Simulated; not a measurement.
Spin states of [SeCl]+ (Cl[Se+]). Each multiplicity (1, 3) was relaxed separately, from its own r2SCANh/def2-TZVP geometry; that of the singlet:

```xyz
2

Se    -0.5854    -0.5990    -0.5697
Cl     0.5854     0.5990     0.5697
```

Charge 1. Energies are electronic, without zero-point terms. Only these multiplicities were tried. The multiplicity alone is fixed; the spatial state is the one that the search reached.

Results with frozen-core CCSD(T)/def2-TZVP (restricted for the singlet, unrestricted otherwise):

```csv
state,ΔE (kcal/mol),<S²> of the reference,point group,bonding,Hessian
singlet,24.9,0.00,C∞v,same bonds,minimum
triplet,0.0,2.02,C∞v,same bonds,minimum
```

- singlet: Bond lengths (Å): Se1–Cl2 2.041.
- triplet: Bond lengths (Å): Se1–Cl2 2.043.

singlet: The log notes that the restricted HF determinant, a minimum among restricted ones, is lowered by spin polarisation, as is common in HF with low-lying triplets, stretched bonds or diradicals.
singlet: A triplet lies lower and the symmetry allows degenerate orbitals, so this restricted singlet may rest on one determinant of a state that needs two.
singlet: The T1 diagnostic is 0.023, a warning sign for a single-reference method.
